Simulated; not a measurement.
Reactions of BH6NSeSi (`[SiH3]NB[SeH]`).

Computed with an electronic-structure code on PBE0-D4/def2-TZVP structures; ΔE is electronic, products minus reactants. CCSD(T)/CBS adds triple-zeta CCSD(T) − MP2 to the extrapolated MP2 energy (def2 sets, frozen cores). This one scheme is used for every species. For Se outer-core shells are correlated without core-valence functions, which leaves a few kJ/mol of doubt a bond. Scalar relativity is left out up to krypton. Each species was taken in one conformer, which may not be the lowest.

```tsv
reaction	CCSD(T)/CBS(def2) (kcal/mol)
`[SiH3]NB[SeH]` + H₂ → `BN[SiH3]` + H₂Se	?
`[SiH3]NB[SeH]` + `[SiH3][SeH]` → `[SeH][SiH2][SeH]` + `BN[SiH3]`	?
`[SiH3]NB[SeH]` → `NB[SeH]` + `[SiH2]`	66.8
`[SiH3]NB[SeH]` + H–F → `FB[SeH]` + `N[SiH3]`	-1.5
`[SiH3]NB[SeH]` + `CC(N)N` → `CC(N)N[SiH3]` + `NB[SeH]`	-0.3
`[SiH3]NB[SeH]` + `C=C=C(N)F` → `C=C=C(F)N[SiH3]` + `NB[SeH]`	-1.7
```

**Question.** Fill in the missing values. (Best estimate.)

**Answer.** The calculation gave: `[SiH3]NB[SeH]` + H₂ → `BN[SiH3]` + H₂Se: +11.5 kcal/mol; `[SiH3]NB[SeH]` + `[SiH3][SeH]` → `[SeH][SiH2][SeH]` + `BN[SiH3]`: -0.3 kcal/mol.

Largest T1 diagnostic: 0.014, for `[SiH2]`.

Wall-clock times of runs on species here (2 to 15 atoms): PBE0-D4/def2-TZVP relaxation (15 runs), 0.15 to 66 s each; PBE0-D4/def2-TZVP vibrational analysis (12 runs), 0.15 s to 3.5 min each. They ran on 2 to 4 threads of various AMD EPYC, Arm Neoverse and Intel Xeon processors (where recorded). Some hosts were shared with other jobs. The program was a development build.
